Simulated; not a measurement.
CS$_{2}$, singlet, geometry from GFN2-xTB.

The input:
Input:
```yaml
crystal:
  periodic: [false, false, false]
  atoms:
    - {symbol: S, position_ang: [-0.00000000, -0.00000000, -1.55012521]}
    - {symbol: C, position_ang: [0.00000000, 0.00000000, 0.00000000]}
    - {symbol: S, position_ang: [0.00000000, 0.00000000, 1.55012521]}
basis:
  gaussian:
    orbitals: aug-cc-pVDZ
hamiltonian:
  xc: revpbe
```

Task: What does this run give for the total energy, number of basis functions?

Result: 
```json
{
  "total_energy": "-22704.0418 eV",
  "number_of_basis_functions": "77"
}
```
